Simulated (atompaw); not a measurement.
# Varying the PAW (atompaw) potential for Ac (Z = 89)

Base potential:

```json
{
 "Element": "Ac (Z = 89)",
 "Generator": "atompaw 4.2.0.5",
 "Type": "PAW",
 "Functional": "LDA (PW92)",
 "Relativity": "scalar-relativistic",
 "Frozen core": "[Xe] 4f14 5d10 6s2",
 "Valence charge": "9",
 "Reference configuration": "6p6 6d1 7s2 7p0",
 "Partial waves": "7s (bound): rc 3.00 bohr; 7s channel at 1.5 Ry: rc 3.00 bohr; 6p (bound): rc 2.35 bohr; 7p (bound, empty): rc 2.90 bohr; 6d (bound): rc 3.00 bohr; 6d channel at 1 Ry: rc 3.00 bohr; 5f channel at 0.15 Ry: rc 3.00 bohr; 5f channel at 1.4 Ry: rc 3.00 bohr",
 "Local potential": "bessel scheme, radius 2.05 bohr",
 "Core correction": "smooth core density matched at 2.65 bohr",
 "Augmentation charge": "gaussian compensation charge, radius 2.40 bohr; PAW radius 3.00 bohr; waves and projectors: custom rrkj gramschmidtortho"
}
```

Cutoffs, loose and tight: the cutoffs (Ry, on a coarse ladder) from which the occupation-weighted sum of valence levels, in a spherical-Bessel basis at the reference potential, stays within 10 and 1 mRy of its value at 400 Ry. They see the waves, projectors and local potential, not the compensation charge or the core. A dash means not determined.

A true bound ghost makes a file unfit for plane-wave use even where its test errors are small: the radial tests pick states by their node count and pass the ghost by.

| change | outcome | cutoff, loose | cutoff, tight | bound ghosts |
| --- | --- | --- | --- | --- |
| base | generated, no UPF (negative core plus compensation charge) | 15 Ry | 21 Ry | s |
| functional PBEsol; removed wave 5f channel at 1.4 Ry: rc 3.00 bohr | generated, no UPF (negative core plus compensation charge) | 15 Ry | 21 Ry | s |
| all radii scaled by about 1.20 (s 3.60, p 2.82, d 3.60, f 3.60 bohr); local potential bessel scheme, radius 2.46 bohr; augmentation gaussian compensation charge, radius 2.88 bohr; PAW radius 3.60 bohr; waves and projectors: custom rrkj gramschmidtortho; core correction smooth core density matched at 3.18 bohr | failed: atompaw: The overlap operator has at least one negative eigenvalue! | – | – | – |
| augmentation gaussian compensation charge, radius 2.80 bohr; PAW radius 3.00 bohr; waves and projectors: custom rrkj gramschmidtortho | generated, no UPF (negative core plus compensation charge) | 15 Ry | 21 Ry | s |
| waves 7s (bound); 7s channel at 1.5 Ry; 6p (bound); 7p (bound); 6d (bound); 6d channel at 1 Ry; 5f channel at 0.15 Ry; 5f channel at 1.4 Ry; augmentation gaussian compensation charge, radius 2.40 bohr; PAW radius 3.00 bohr; waves and projectors: bloechl | failed: atompaw: terminating projector 1000 | – | – | – |
| augmentation gaussian compensation charge, radius 2.40 bohr; PAW radius 3.00 bohr; waves and projectors: custom polynom2 7 10 vanderbiltortho | generated | 18 Ry | 30 Ry | s |
| core correction smooth core density matched at 1.58 bohr | generated | 15 Ry | 21 Ry | s |
| wave 7s channel at 1.5 Ry: rc 3.00 bohr becomes 7s channel at 11.29 Ry: rc 3.00 bohr | failed: atompaw: The overlap operator has at least one negative eigenvalue! | – | – | – |
| wave 5f channel at 0.15 Ry: rc 3.00 bohr becomes 5f channel at 0.15 Ry: rc 2.04 bohr | generated, no UPF (negative core plus compensation charge) | 15 Ry | 21 Ry | s |
| wave 7p (bound): rc 2.90 bohr becomes 7p (bound): rc 2.24 bohr | generated, no UPF (negative core plus compensation charge) | 15 Ry | 21 Ry | s |
| local potential bessel scheme, radius 2.54 bohr | failed: atompaw: The overlap operator has at least one negative eigenvalue! | – | – | – |
| augmentation sinc compensation charge, radius 2.40 bohr; PAW radius 3.00 bohr; waves and projectors: custom rrkj gramschmidtortho | generated | 15 Ry | 21 Ry | s |

Time and hardware: 12 timed runs behind this (4 unconverged or failed) lasted 10 to 41 s of wall time each (median 13 s), on one thread (processor not recorded).
